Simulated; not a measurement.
Start from `[SiH3][AlH][CH2]CCl` and change one atom or group to get `CCCCl`.

PBE0-D4/def2-TZVP geometries, multiplicity 1. Each molecule was computed in one conformer, which needn't be the lowest.

```
                             property  `[SiH3][AlH][CH2]CCl`
HOMO energy (ωB97M-V/def2-TZVPP) / eV                  -9.57
  LUMO energy (B3LYP/def2-TZVPP) / eV                  -2.24
LUMO energy (ωB97M-V/def2-TZVPP) / eV                  -0.43
   HOMO energy (PBE0/def2-TZVPP) / eV                  -7.56
    HOMO energy (PBE/def2-TZVPP) / eV                  -6.43
    LUMO energy (PBE/def2-TZVPP) / eV                  -2.81
```

**Question.** Give the same properties after the change, and the shifts. (Estimate.)

**Answer.** Computed: 
| property | `CCCCl` | shift |
| --- | --- | --- |
| HOMO energy (ωB97M-V/def2-TZVPP) / eV | -10.58 | -1.01 |
| LUMO energy (B3LYP/def2-TZVPP) / eV | 0.64 | 2.88 |
| LUMO energy (ωB97M-V/def2-TZVPP) / eV | 2.59 | 3.02 |
| HOMO energy (PBE0/def2-TZVPP) / eV | -8.26 | -0.70 |
| HOMO energy (PBE/def2-TZVPP) / eV | -6.84 | -0.41 |
| LUMO energy (PBE/def2-TZVPP) / eV | -0.11 | 2.70 |

With PBE0 the HOMO falls by 0.70 eV and the LUMO rises by 3.02 eV, so the gap widens by about 3.72 eV. PBE moves the HOMO by -0.41 eV and ωB97M-V by -1.01 eV.

B3LYP here is the variant with VWN-RPA as its local correlation; programs differ in this.

Positive LUMOs are unbound, so they and the gaps depend on the basis.

Wall-clock times of runs on species here (11 to 13 atoms): PBE0-D4/def2-TZVPP single point (2 runs), 4.2 to 4.9 s each on 2 to 4 threads; B97M-V/def2-TZVPP single point, 14 s on 2 threads; PBE0-D4/def2-TZVP relaxation (2 runs), 25 to 36 s each on 2 to 4 threads; PBE0-D4/def2-TZVP vibrational analysis, 3.3 min on 2 threads. The processor was Arm Neoverse V1. The hosts were shared, and the program was a development build.
